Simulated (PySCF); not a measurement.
Compound: C6H5S (doublet state).
Atom-mapped SMILES: `[CH:1]#[C:2][C:3]1[CH2:4][CH:5]=[CH:6][S:7]1` (hydrogens: H8 on C1; H9, H10 on C4; H11 on C5; H12 on C6)

Level of theory: PySCF 2.14.0, UKS B3LYP, pcH-1 on C H S, non-relativistic, mean-field spin-orbit, GIAO. Isolated species at its GFN2-xTB geometry, gas phase. Couplings are sensitive to structure, and on GFN2-xTB geometries they can be far from those on DFT ones. No stability test was run, so a lower SCF solution isn't excluded.

Q: The isotropic 13C couplings are +64.5, -54.2, +34.1, -29.3, -7.2, +5.9 MHz. Assign them to C1; C2; C3; C4; C5; C6.

A: 
```tsv
site	a_iso (MHz)	ρ(0) (bohr⁻³)	position	distance from C3 (Å)	spin population	largest |T| (MHz)
C1	+34.1	+0.0303	a main spin site	2.58	+0.42	59.3
C2	-54.2	-0.0482	1 bond from C1	1.37	-0.19	18.1
C3	+64.5	+0.0572	largest spin population	0.00	+0.60	111.2
C4	-29.3	-0.0261	1 bond from C3	1.50	-0.07	1.3
C5	+5.9	+0.0053	2 bonds from C3	2.39	+0.07	9.6
C6	-7.2	-0.0064	2 bonds from C3	2.49	-0.04	5.7
```

Q: The isotropic 1H couplings, averaged over equivalent nuclei, are +111.2, -32.2, -5.8, +0.4 MHz. Assign them to H8; H9/H10; H11; H12.

A: 
```
  site  a_iso (MHz)  ρ(0) (bohr⁻³)         position  distance from C3 (Å)  bound to  spin population there  largest |T| (MHz)
    H8        -32.2        -0.0072   1 bond from C1                  3.63        C1                  +0.42               16.5
H9/H10       +111.2        +0.0249  2 bonds from C3                  2.15        C4                  -0.07                5.6
   H11         -5.8        -0.0013  3 bonds from C3                  3.41        C5                  +0.07                4.3
   H12         +0.4        +0.0001  3 bonds from C3                  3.53        C6                  -0.04                2.2
```

ρ(0) is the spin density at the nucleus and T the dipolar tensor; a_iso includes a spin–orbit part; entries for several nuclei are means. Largest spin populations (Mulliken): C3 (+0.60), C1 (+0.42), C2 (-0.19) and S7 (+0.14). The angles at C3 add up to 360.0°, so it is planar. Main spin sites, with 60 % or more of the largest population: C1, C3; positions count bonds from the nearest.

Class means assume fast exchange of nuclei equivalent by connectivity; if that motion is slow, each nucleus keeps its own coupling.

Cost: the PySCF run behind this (12 atoms in its input) took 53 s of wall time on one thread of Arm Neoverse V1, with a peak memory of 0.92 GiB. The host was shared with other jobs.
